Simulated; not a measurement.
PBE against PBE0 for [neopentasilane]+. Each level is taken at its own relaxed geometries (where no basis is named, def2-TZVP; DFT functionals carry a dispersion term only where D3 is named).

The structure compared is the lowest at PBE0 among those that both levels reach and that pass the checks made (modes over 15 cm⁻¹, clear bonding, no singlet with degenerate open orbitals and, where defined, T1 under 0.022 for singlets or 0.03 for open shells and <S²> within 0.1 of the pure value). Its geometry at PBE0:

```xyz
17

Si    -0.6048    -1.0713    -1.7861
Si     0.2854     0.2209     0.0906
Si    -0.0013     2.5579    -0.0186
Si    -1.7483    -0.7498     1.0433
Si     2.3239    -0.7601     0.7521
H     -2.0706    -0.9224    -1.9124
H     -0.1529    -2.4642    -1.5953
H      0.1406    -0.3257    -2.8384
H      0.0152     3.0348     1.3846
H     -1.3001     2.8163    -0.6820
H      1.1476     3.0786    -0.7963
H     -2.8666     0.1267     0.6412
H     -1.9184    -2.1660     0.6530
H     -1.3288    -0.5925     2.4639
H      2.0817    -2.2101     0.9322
H      3.2818    -0.4848    -0.3450
H      2.7154    -0.0883     2.0134
```
Charge +1, spin multiplicity 2.

```json
[
 {"quantity": "mean Si–H bond of the doublet (Å)", "PBE": "(withheld)", "r2SCAN": "1.481", "B3LYP (VWN5)": "1.477", "PBE0": "1.482"},
 {"quantity": "shortest Si–Si bond of the doublet (Å)", "PBE": "(withheld)", "r2SCAN": "2.355", "B3LYP (VWN5)": "2.373", "PBE0": "2.357"},
 {"quantity": "longest Si–Si bond of the doublet (Å)", "PBE": "(withheld)", "r2SCAN": "2.442", "B3LYP (VWN5)": "2.477", "PBE0": "2.447"},
 {"quantity": "highest mode of the doublet (cm⁻¹)", "PBE": "(withheld)", "r2SCAN": "2290", "B3LYP (VWN5)": "2298", "PBE0": "2295"},
 {"quantity": "harmonic zero-point energy of the doublet (kcal/mol)", "PBE": "(withheld)", "r2SCAN": "62.38", "B3LYP (VWN5)": "62.66", "PBE0": "62.61"}
]
```

### Question
Estimate the withheld PBE values from the levels shown.

### Answer

- mean Si–H bond of the doublet (Å), PBE: 1.492
- shortest Si–Si bond of the doublet (Å), PBE: 2.365
- longest Si–Si bond of the doublet (Å), PBE: 2.451
- highest mode of the doublet (cm⁻¹), PBE: 2230
- harmonic zero-point energy of the doublet (kcal/mol), PBE: 60.45

PBE − PBE0: mean Si–H bond of the doublet (Å) +0.010; shortest Si–Si bond of the doublet (Å) +0.008; longest Si–Si bond of the doublet (Å) +0.004; highest mode of the doublet (cm⁻¹) -65; harmonic zero-point energy of the doublet (kcal/mol) -2.16.

Open shells are unrestricted. Only some starts were tried; other isomers or loose complexes may lie lower. Multiplicity 4 is left out (borderline bonding at PBE). Modes are matched by rank, not by symmetry. The multiplicity alone is fixed; the levels may sit in different spatial states. 

PBE0 is itself an approximate functional, so these are differences between two approximations. Differences are taken before rounding.
Like structures have the same bonds, angles within 12° and torsions within 30°; open shells and d-metal species must also agree within 0.045 Å and 12 % in the top mode, and such a diatomic may not be both longer by over 0.015 Å and stiffer by over 3 % at one level, to screen out the grossest mismatches of electronic state.
Bonds are judged by distance (1.2 times the sum of covalent radii, 1.32 for bridging hydrogen, 1.5 where pieces are held stiffly; atoms across a flat four-ring of two O, N, S or halogen bridges, and doubly bridged s-block atoms, are not joined).
